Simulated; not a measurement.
Ideal-gas functions of AlFH$_{4}$OSi (`O[SiH](F)[AlH2]`) at 500 K and 1 bar, from a frequency run at PBE0-D4/def2-TZVP.

Molar mass 94.1 g/mol, point group C1 (symmetry number 1), electronic degeneracy 1, moments of inertia 78.743, 187.331, 237.708 u Å². Harmonic wavenumbers (cm⁻¹, unscaled): 58, 117, 176, 254, 338, 381, 450, 555, 732, 778, 821, 842, 891, 941, 1912, 1926, 2166, 3898.

Use S(trans) = R[1.5 ln M + 2.5 ln T − 1.1517]; rotational temperatures θ = 24.2544 K / I; S(rot) = R[ln(√π/σ · √(T³/θAθBθC)) + 1.5]; for each mode x = 1.438777 ν̃/T, S = R[x/(eˣ − 1) − ln(1 − e⁻ˣ)] and H = RT x/(eˣ − 1); 1 cm⁻¹ = 0.0119627 kJ/mol; R = 8.31446 J/(mol·K).

By hand: the entropy, in J/(mol·K).

Translation 176.3. Rotation: θ = 0.308, 0.1295, 0.102 K, giving 117.6. Vibration, mode by mode: 23.21, 17.41, 14.06, 11.10, 8.87, 7.95, 6.72, 5.25, 3.50, 3.16, 2.86, 2.73, 2.44, 2.18, 0.22, 0.21, 0.12, 0.00, in all 112.0. Electronic 0.0. Sum 405.9 J/(mol·K).

By hand: H − E and G − E in kJ/mol, counted from the electronic energy.

Zero-point energy ½ × 17236 × 0.0119627 = 103.1; thermal vibration 28.0; translation, rotation and pV give 4 RT = 16.6. H − E = 147.7 kJ/mol, and G − E = 147.7 − 500 × 405.9/1000 = -55.2 kJ/mol.

Vibration gives 28 % of the entropy, 40.6 J/(mol·K) of it from the modes under 150 cm⁻¹: soft modes count most, and the harmonic formula is weakest for them. The sum counts one conformer and one mirror image; others add a mixing term.

Wall-clock times of runs on this molecule (8 atoms): PBE0-D4/def2-TZVP relaxation, 41 s; PBE0-D4/def2-TZVP vibrational analysis, 82 s. They ran on 2 threads of Arm Neoverse V2. The hosts were shared, and the program was a development build.
